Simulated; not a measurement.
Input (B3LYP/def2-TZVPD):

Input:
```yaml
crystal:
  periodic: [false, false, false]
  atoms:
    - {symbol: In, position_ang: [-0.00000000, -0.00000000, -0.30051582]}
    - {symbol: F, position_ang: [0.00000000, 0.00000000, 1.63614168]}
basis:
  gaussian:
    orbitals: def2-TZVPD
hamiltonian:
  xc: {name: B3LYP}
total_charge: 1
magnetization: {spin_polarized: true, initial_magnetization: 1}
output: {forces: true}
```

End of the output:

```
integrals: 0.02 GiB planned
703 factors; their error is unknown
mean field: 0.31 GiB planned
mean field evaluation 1: about -7863.6459 eV, gradient 8.5e1 eV
mean field evaluation 2: about -7561.6643 eV, gradient 1.7e2 eV
mean field evaluation 4: about -7883.9798 eV, gradient 2.1e1 eV
mean field evaluation 8: about -7885.4944 eV, gradient 3.3e-1 eV
mean field evaluation 16: about -7885.5376 eV, gradient 1.5e-5 eV
mean field -7885.53759505 eV, -289.7881616088 hartree, gradient 2.0e-5 eV, S^2 0.755461; 0 other end points of the search recorded, 0 dependent functions left out
the calculation of the forces begins
reference -7885.53778543 eV, -289.7881686051 hartree; 15, 14 occupied and 81, 82 virtual orbitals, 703 factors
Total energy: -7885.53778543 eV, -289.7881686051 hartree
Atom 0 at    -0.000000    -0.000000    -0.300516 Å, force    -0.000000     0.000000    -0.011812 eV/Å
Atom 1 at     0.000000     0.000000     1.636142 Å, force     0.000000    -0.000000     0.011812 eV/Å
Dipole moment:    -0.000000    -0.000000    -0.776309 e Å
```
